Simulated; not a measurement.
Consider the substitution at a C–Al bond: `C[CH](C)[AlH][Cl]` + NH₃ → `CC(C)N` + `[AlH2][Cl]`.

Isolated molecules relaxed with PBE0-D4/def2-TZVP; ΔE leaves out vibrations. CBS: MP2 limit from def2 TZ/QZ plus the TZ coupled-cluster correction, frozen cores. This one scheme is used for every species. DFT in def2-TZVPP. Each species was taken in one conformer, which may not be the lowest.

| level | ΔE (eV) |
| --- | --- |
| PBE-D4 | 0.51 |
| BLYP-D4 | 0.49 |
| r2SCAN0 | 0.46 |
| CCSD(T)/def2-TZVPP | 0.45 |

(1) What does CCSD(T)/CBS give? (An estimate is asked.)

Largest T1 diagnostic among the species: 0.009.

## Answers

(1) Computed: +0.48 eV. The listed levels differ from it by 0.03, 0.01, -0.02, -0.03 eV.

From BLYP to BHLYP (50 % exact exchange), in def2-TZVPP and without D4, ΔE moves by −0.07 eV. In def2-TZVPP, CCSD(T) changes the Hartree–Fock value by +0.17 eV (the triples alone add +0.02 eV) and MP2 changes it by +0.22 eV.

CCSD(T)/CBS has its own doubt, a few kJ/mol and more with outer-core shells, so smaller differences from it don't rank the levels.

Wall-clock times of runs on species here (4 to 13 atoms): BLYP-D4/def2-TZVPP single point (4 runs), 0.4 to 2.6 s each; PBE0-D4/def2-TZVP vibrational analysis (4 runs), 2.9 s to 3.1 min each. They ran on 2 to 4 threads of various AMD EPYC and Arm Neoverse processors (where recorded). Some hosts were shared, and the program was a development build.
